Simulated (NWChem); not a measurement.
|  | SMILES | formula | geometry optimised at |
|---|---|---|---|
| A | BrBCl | BHBrCl | PBE0/def2-SVP |
| B | N[SiH](Cl)Br | SiNH3BrCl | PBE0/def2-SVP |
| C | C[O][Be][O][SiH3] | CH6BeO2Si | PBE0/def2-SVP |
| D | [CH3][AlH][Br] | CH4AlBr | B3LYP/6-31G* (spherical d) |

Question: Rank by dipole moment, lowest first, as NWChem gives it at TPSS/6-31G*. Flexible species stand in one conformer each, which need not be the lowest.

Answer: A (0.42 D), C (1.47 D), D (2.18 D), B (2.85 D)
